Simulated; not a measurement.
The aim was a calculation of F6Si2, triplet, at the geometry of the source list (a higher spin typed on purpose: for a closed-shell molecule this is an excited state) with B3LYP/6-31G.

Here is a job for the program.
Input:
```yaml
crystal:
  periodic: [false, false, false]
  atoms:
    - {symbol: F, position_ang: [1.90460000, -0.27700000, -1.23620000]}
    - {symbol: Si, position_ang: [1.11560000, -0.06470000, 0.11950000]}
    - {symbol: F, position_ang: [1.77810000, 1.22330000, 0.75800000]}
    - {symbol: F, position_ang: [1.60380000, -1.25280000, 1.04440000]}
    - {symbol: Si, position_ang: [-1.11560000, 0.06470000, -0.11950000]}
    - {symbol: F, position_ang: [-1.60380000, 1.25280000, -1.04440000]}
    - {symbol: F, position_ang: [-1.77810000, -1.22330000, -0.75800000]}
    - {symbol: F, position_ang: [-1.90460000, 0.27700000, 1.23620000]}
basis:
  gaussian:
    orbitals: 6-31G
hamiltonian:
  xc: b3lyp
magnetization: {spin_polarized: true, initial_magnetization: 4}
```

The log (banner, timings and long lists left out):

```
Functional definition: B3LYP
730 factors; integrals over basis functions are off by at most 1.4e-4 eV
mean field evaluation 1: about -32036.1009 eV, gradient 3.7e1 eV
mean field evaluation 2: about -32030.4732 eV, gradient 5.6e1 eV
mean field evaluation 4: about -32040.6543 eV, gradient 1.1e0 eV
mean field evaluation 8: about -32040.8383 eV, gradient 3.0e-1 eV
mean field evaluation 16: about -32040.8389 eV, gradient 5.9e-4 eV
mean field evaluation 32: about -32040.8389 eV, gradient 1.9e-5 eV
mean field evaluation 64: about -32040.4556 eV, gradient 8.9e0 eV
mean field evaluation 96: about -32040.7294 eV, gradient 3.0e-1 eV
mean field -32040.83885108 eV, -1177.4791097165 hartree, gradient 3.0e-6 eV, S^2 6.004351; 9 other end points of the search recorded, 0 dependent functions left out
reference -32040.83912555 eV, -1177.4791198031 hartree; 43, 39 occupied and 37, 41 virtual orbitals, 730 factors
Total energy: -32040.83912555 eV, -1177.4791198031 hartree
```

Question: What went wrong, and how is it mended?

Answer: 4 unpaired electrons were typed, another state of the same parity. The run ends without an error, but with the wrong result: -1177.47912 Eh against -1177.80844 Eh for the correct input (206.7 kcal/mol). Signs: <S^2> 6.00 in place of 2.00. Mend: 2.
```diff
   xc: b3lyp
-magnetization: {spin_polarized: true, initial_magnetization: 4}
+magnetization: {spin_polarized: true, initial_magnetization: 2}
```
